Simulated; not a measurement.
A set of 12 reactions (ligand exchange), with CCSD(T)/CBS values in kJ/mol:

```csv
reaction,ΔE
`N[SiH2]O[SiH3]` + `N[SiH3]` → `[SiH3]N[SiH2]O[SiH3]` + NH₃,-15.3
`C[SiH]([AlH2])Cl` + `[NH2][AlH2]` → `C[SiH](Cl)[NH][AlH2]` + `[AlH3]`,-76.9
`Cl[SiH2][S][GeH2][Cl]` + `CC(N)=O` → `CC(=O)N[SiH2]Cl` + `[SH][GeH2][Cl]`,3.6
`C[BH][GaH][CH3]` + `O[SiH2][SiH3]` → `CBO[SiH2][SiH3]` + `[CH3][GaH2]`,-156.2
`C=[N][InH2]` + CH₃SH → `C[S][InH2]` + `C=N`,-99.4
`[OH][Sc]([OH])[Cl]` + HCl → `[OH][Sc]([Cl])[Cl]` + H₂O,-42.8
`C[SiH]([AlH2])Cl` + HCl → `C[SiH](Cl)Cl` + `[AlH3]`,-107.2
`[CH3][GeH]([F])[SiH2]F` + `B[SeH]` → `B[Se][SiH2]F` + `[CH3][GeH2][F]`,-60.3
`O[SiH2][SiH2]P` + `N=C(O)O` → `OC(O)=NP` + `O[SiH2][SiH3]`,40.1
`I[CH2][Al]1[CH2][CH2]1` + HI → `[I][Al]1[CH2][CH2]1` + `CI`,-139.6
`O=C=[N][In]([F])[F]` + `CC(C)(C)N` → `CC(C)(C)[NH][In]([F])[F]` + `N=C=O`,24.7
`CC(C)[SiH]` + `O[SiH3]` → `[SiH]O[SiH3]` + `CCC`,-159.4
```

Isolated molecules relaxed with PBE0-D4/def2-TZVP; ΔE leaves out vibrations. CCSD(T)/CBS is the MP2 limit (def2-TZVPP, def2-QZVPP) plus CCSD(T) − MP2 in def2-TZVPP, frozen cores. This one scheme is used for every species. DFT in def2-TZVPP. B3LYP here is the variant with VWN-RPA as its local correlation; programs differ in this. def2 core potentials past Kr. For Ga, Ge, I, In, Sc, Se outer-core shells are correlated without core-valence functions, which leaves a few kJ/mol of doubt a bond. Scalar relativity is left out up to krypton. One conformer a species, not always the lowest. Close contacts that the SMILES don't draw, and that count in the energies: Al···I 2.87 Å in `I[CH2][Al]1[CH2][CH2]1`.

Question: Give the mean, mean absolute and largest difference (level minus CCSD(T)/CBS, kJ/mol) for: PBE-D4, PBE0-D4, B3LYP-D4, B2PLYP, PBE, r2SCAN, PBE0, B3LYP, SCS-MP2/def2-TZVPP, CCSD/def2-TZVPP, CCSD(T)/def2-TZVPP, MP2/def2-QZVPP, MP2/CBS(def2), CCSD/CBS(def2). (Estimate.)

Answer: Computed: 
```csv
level,mean,mean absolute,largest
PBE-D4,7.3,8.8,20.8
PBE0-D4,4.4,5.6,15.9
B3LYP-D4,-0.2,3.3,8.1
B2PLYP,-0.8,4.5,-9.2
PBE,8.1,8.6,24.3
r2SCAN,1.7,3.1,9.4
PBE0,5.2,6.6,16.5
B3LYP,1.1,6.1,-12.9
SCS-MP2/def2-TZVPP,-2.9,5.6,-9.1
CCSD/def2-TZVPP,-0.3,3.7,8.5
CCSD(T)/def2-TZVPP,0.2,2.3,-4.4
MP2/def2-QZVPP,-2.8,4.3,-11.0
MP2/CBS(def2),-2.7,4.7,-12.1
CCSD/CBS(def2),-0.6,1.9,-6.9
```

The largest T1 diagnostic in the set is 0.018, for `N=C=O` (customary mark 0.02).

CCSD(T)/CBS is a level of theory with its own doubt, and the functionals carry their triple-zeta basis error, so these figures describe this set and don't rank the functionals.

Wall-clock times of runs on species here (2 to 18 atoms): PBE-D4/def2-TZVPP single point (44 runs), 0.25 to 14 s each on 2 to 4 threads, plus one NVIDIA H100 GPU for 4 of the runs; B3LYP-D4/def2-TZVPP single point (44 runs), 0.25 to 15 s each on 2 to 4 threads, plus one NVIDIA H100 GPU for 4 of the runs; CCSD(T)/def2-QZVPP single point (12 runs), 0.95 s to 3.2 min each on 2 to 4 threads; PBE0-D4/def2-TZVP vibrational analysis (34 runs), 0.8 s to 5.1 min each on 2 to 4 threads. They ran on various AMD EPYC, Arm Neoverse and Intel Xeon processors (where recorded). Some hosts and some GPUs were shared, so the times are rough. The program was a development build.
